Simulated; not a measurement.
Lr20+, 83 electrons, occupied as [Hg] 5f3. Calculated with a radial shooting solver on a logarithmic mesh with Libxc functionals: scalar-relativistic Kohn-Sham, LDA (Slater exchange, VWN5 correlation), spin-polarised, spherical densities, finite nucleus; open shells are filled with parallel spins first (spin-orbit coupling, left out, can overturn this in heavy ions); Fermi nuclear charge, rms radius 5.95 fm (estimated from 0.836 A^(1/3) + 0.57 fm). Some entries of the table are withheld. Estimate them.

orbital,occ.,eigenvalue (hartree),r(max) (bohr)
1s down,1,-5663.142,0.006499
1s up,1,-5663.141,0.006499
2s up,1,-1121.908,0.04018
2s down,1,-1121.906,0.04018
2p up,3,-892.6645,0.03567
2p down,3,-892.6626,0.03567
3s up,1,-305.8087,0.1148
3s down,1,-305.7787,0.1148
3p up,3,-243.7359,0.1206
3p down,3,-243.7041,0.1206
3d up,5,-199.0175,0.09920
3d down,5,-198.9912,0.09920
4s up,1,-95.03546,0.2542
4s down,1,-95.01397,0.2542
4p up,3,-74.80795,0.2775
4p down,3,-74.78749,0.2775
4d up,5,-57.75754,0.2797
4d down,5,-57.73468,0.2797
4f up,7,-40.90403,0.2373
4f down,7,-40.87277,0.2374
5s up,1,-34.65967,0.5107
5s down,1,-34.57109,0.5103
5p up,3,-27.87403,(1)
5p down,3,-27.76991,(2)
5d up,5,-21.63427,0.6259
5d down,5,-21.52265,0.6252
6s up,1,(3),0.9651
6s down,1,(4),0.9660
5f up,3,-15.57399,0.6887
5f down,0,-15.46118,0.6880

Answer. 
(1) 5p up r(max) (bohr): 0.5716
(2) 5p down r(max) (bohr): 0.5711
(3) 6s up eigenvalue (hartree): -16.51041
(4) 6s down eigenvalue (hartree): -16.41753

Time and hardware: the calculation behind this took 0.39 s on one thread (processor not recorded).
